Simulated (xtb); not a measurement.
AlCl₃ (SMILES [Cl][Al]([Cl])[Cl]), singlet, at a GFN2-xTB geometry (such geometries of metal compounds can be far from the true shape), atoms displaced at random by about 0.06 Å a coordinate; GFN2-xTB (xtb).

Starting point, a job that works:

The xtb input:
```
$ xtb mol.xyz --gfn 2 --chrg 0 --uhf 0 --ohess --json

# file mol.xyz
4

Al    -0.03467729     0.03831765    -0.02766585
Cl     0.01527980     2.06836185    -0.02002166
Cl     1.76049597    -1.05056318     0.03700545
Cl    -1.83473484    -0.99268272     0.00448664
```

It converges to -14.92592 Eh.

Edit:
```diff
-$ xtb mol.xyz --gfn 2 --chrg 0 --uhf 0 --ohess --json
+$ xtb mol.xyz --gfn 2 --chrg 0 --uhf 0 --ohess --solvent --json
```

### Question
What happens when this is run?

### Answer
An option is misspelt. The program ignores the option; the run is otherwise unchanged.

Edit:
```diff
-$ xtb mol.xyz --gfn 2 --chrg 0 --uhf 0 --ohess --json
+$ xtb mol.xyz --gfn 3 --chrg 0 --uhf 0 --ohess --json
```

### Question
What does the program do after this edit?

### Answer
--gfn 3 names no method. The program accepts it and gives the same energy as the correct input, -14.92592 Eh, so here the slip does no harm.
